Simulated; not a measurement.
Reactions of `F[SiH]1[SiH2]S1`.

Computed with an electronic-structure code on PBE0-D4/def2-TZVP structures; ΔE is electronic, products minus reactants. CBS: MP2 limit from def2 TZ/QZ plus the TZ coupled-cluster correction, frozen cores. This one scheme is used for every species, atoms too. Open shells (•) are unrestricted, without spin–orbit coupling. Spin–orbit coupling would lower the free atoms: a little for F, S, Si. Bonds to Ga, Mg are less sure, by a few kJ/mol each and by 10 to 20 or more in all where they break to atoms, as the def2 sets lack core-valence functions. Scalar relativity is left out up to krypton. One conformer a species, not always the lowest.

```csv
reaction,HF/CBS(def2) (kJ/mol),CCSD/CBS(def2) (kJ/mol)
`F[SiH]1[SiH2]S1` + `CC1B[SiH2]1` → `[SiH2]1[SiH2]S1` + `CC1[SiH2]B1F`,5,14
`F[SiH]1[SiH2]S1` → F• + 3 H• + S• + 2 Si•,1674,2265
`F[SiH]1[SiH2]S1` + `[NH2][AlH][AlH2]` → `[NH2][AlH][SiH]1[SiH2]S1` + `[F][AlH2]`,-75,-91
`F[SiH]1[SiH2]S1` + `[CH3][Ga]([CH3])[OH]` → `O[SiH]1[SiH2]S1` + `[CH3][Ga]([CH3])[F]`,-9,-1
`F[SiH]1[SiH2]S1` + HCl → `Cl[SiH]1[SiH2]S1` + H–F,49,33
`F[SiH]1[SiH2]S1` + CH₄ → `C[SiH]1[SiH2]S1` + H–F,150,128
`F[SiH]1[SiH2]S1` + NH₃ → `N[SiH]1[SiH2]S1` + H–F,86,72
`F[SiH]1[SiH2]S1` + `[CH3][Mg][OH]` → `C[SiH]1[SiH2]S1` + `[OH][Mg][F]`,-64,-64
`F[SiH]1[SiH2]S1` + `C#CCC[SiH3]` → `[SiH3][SiH]1[SiH2]S1` + `C#CCCF`,193,191
`F[SiH]1[SiH2]S1` + H₂O → `O[SiH]1[SiH2]S1` + H–F,41,34
```

(1) Give the CCSD(T)/CBS values in the same order. (Estimate.)

Largest T1 diagnostic: 0.014, for `[NH2][AlH][SiH]1[SiH2]S1`.

Results:

(1) The program gave: 16, 2306, -94, -1, 31, 125, 70, -64, 189, 33 kJ/mol.

Wall times of runs on species here (2 to 13 atoms): PBE0-D4/def2-TZVP relaxation (23 runs), 0.65 to 57 s each; PBE0-D4/def2-TZVP vibrational analysis (20 runs), 0.8 s to 4 min each. They ran on 2 to 4 threads of various AMD EPYC, Arm Neoverse and Intel Xeon processors (where recorded). Some hosts were shared, so the times are rough. The program was a development build.
